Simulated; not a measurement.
The numbers below are computed, except where a source is named.
Species: Lr LVIII. Configuration: [Kr] 4d10.

Level of theory: scalar-relativistic Kohn-Sham, PBE, spin-polarised, spherical densities, finite nucleus; Fermi nuclear charge, rms radius 5.95 fm (estimated from 0.836 A^(1/3) + 0.57 fm) (a radial shooting solver on a logarithmic mesh with Libxc functionals).

Energy parts (Ry):
part                        energy
total                  -70162.7807
kinetic                 88334.9734
electron-nucleus      -171490.1584
Hartree                 13899.6034
exchange-correlation     -907.1992

Orbitals (lengths in bohr, moments of r in powers of bohr; <r^-3> diverges for s and p1/2):
| orbital | occ. | eigenvalue (Ry) | <r^-3> |
|---|---|---|---|
| 1s | 2 | -11522.97 | - |
| 2s | 2 | -2433.724 | - |
| 2p | 6 | -1974.057 | 78120 |
| 3s | 2 | -797.0276 | - |
| 3p | 6 | -671.6925 | 20240 |
| 3d | 10 | -583.2004 | 1995 |
| 4s | 2 | -354.7947 | - |
| 4p | 6 | -310.3376 | 6690 |
| 4d | 10 | -275.4247 | 650.4 |

The highest occupied level is 4d at -3747.3 eV. Summed over all electrons, <r^2> = 1.811 bohr^2, which gives a Langevin (diamagnetic) susceptibility term of -1.43 x 10^-6 cm^3/mol. The electron density at the nucleus is 1.78e+07 e/bohr^3 (large components only).

Timing: the run behind this needed 0.21 s of wall time on one thread (processor not recorded).
